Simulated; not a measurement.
Results of a calculation; reference values are marked as such.
The francium ion Fr8+, 79 electrons, occupied as [Xe] 4f14 5d10 6s1. Code: a radial shooting solver on a logarithmic mesh with Libxc functionals. Model: Dirac Kohn-Sham, BLYP, spin-unpolarised, spherical densities, finite nucleus; Fermi nuclear charge, rms radius 5.6951 fm.

Normalised radial functions P(r) = r R(r) (large component), r in bohr:

| r | 4f7/2 | 5s1/2 |
|---|---|---|
| 0.0005785 | 0.0000 | 0.0818 |
| 0.0006681 | 0.0000 | 0.0907 |
| 0.0007715 | 0.0000 | 0.1004 |
| 0.000891 | 0.0000 | 0.1108 |
| 0.001029 | 0.0000 | 0.1221 |
| 0.001188 | 0.0000 | 0.1342 |
| 0.001373 | 0.0000 | 0.1471 |
| 0.001585 | 0.0000 | 0.1607 |
| 0.001816 | 0.0000 | 0.1740 |
| 0.002097 | 0.0000 | 0.1885 |
| 0.002422 | 0.0000 | 0.2031 |
| 0.002797 | 0.0000 | 0.2175 |
| 0.00323 | 0.0000 | 0.2311 |
| 0.003731 | 0.0000 | 0.2433 |
| 0.004309 | 0.0000 | 0.2534 |
| 0.004976 | 0.0000 | 0.2602 |
| 0.005747 | 0.0000 | 0.2628 |
| 0.006637 | 0.0000 | 0.2596 |
| 0.007665 | 0.0001 | 0.2492 |
| 0.008852 | 0.0001 | 0.2300 |
| 0.01022 | 0.0002 | 0.2005 |
| 0.01181 | 0.0004 | 0.1594 |
| 0.01363 | 0.0007 | 0.1057 |
| 0.01575 | 0.0012 | 0.0397 |
| 0.01804 | 0.0020 | -0.0329 |
| 0.02083 | 0.0033 | -0.1177 |
| 0.02406 | 0.0055 | -0.2053 |
| 0.02779 | 0.0090 | -0.2879 |
| 0.03209 | 0.0146 | -0.3551 |
| 0.03706 | 0.0235 | -0.3944 |
| 0.0428 | 0.0372 | -0.3930 |
| 0.04943 | 0.0580 | -0.3398 |
| 0.05709 | 0.0891 | -0.2294 |
| 0.06593 | 0.1341 | -0.0659 |
| 0.07614 | 0.1978 | 0.1333 |
| 0.08794 | 0.2849 | 0.3358 |
| 0.1016 | 0.3998 | 0.4969 |
| 0.1173 | 0.5452 | 0.5671 |
| 0.1355 | 0.7202 | 0.5067 |
| 0.1564 | 0.9188 | 0.3022 |
| 0.1792 | 1.1168 | 0.0014 |
| 0.207 | 1.3192 | -0.3623 |
| 0.239 | 1.4907 | -0.6694 |
| 0.2761 | 1.6063 | -0.8112 |
| 0.3188 | 1.6448 | -0.7141 |
| 0.3682 | 1.5955 | -0.3731 |
| 0.4252 | 1.4621 | 0.1379 |
| 0.4911 | 1.2612 | 0.6884 |
| 0.5672 | 1.0198 | 1.1361 |
| 0.655 | 0.7690 | 1.3771 |
| 0.7564 | 0.5372 | 1.3795 |
| 0.8736 | 0.3449 | 1.1854 |
| 1.009 | 0.2016 | 0.8857 |
| 1.165 | 0.1061 | 0.5769 |
| 1.346 | 0.0497 | 0.3261 |
| 1.554 | 0.0204 | 0.1583 |
| 1.78 | 0.0076 | 0.0686 |
| 2.056 | 0.0023 | 0.0236 |
| 2.375 | 0.0005 | 0.0066 |
| 2.743 | 0.0001 | 0.0014 |
| 3.167 | 0.0000 | 0.0002 |
| 3.658 | 0.0000 | 0.0000 |
| 4.224 | 0.0000 | 0.0000 |
| 4.879 | 0.0000 | 0.0000 |

4f7/2: eigenvalue -340.08 eV, 0 radial nodes, <r> = 0.400 bohr, 90 % of the charge inside 0.625 bohr. 5s1/2: eigenvalue -319.61 eV, 4 radial nodes at r = 0.0170, 0.0693, 0.179, 0.410 bohr, <r> = 0.748 bohr, 90 % of the charge inside 1.06 bohr.

Run time: the calculation behind this needed 0.2 s (wall time) on one thread (processor not recorded).
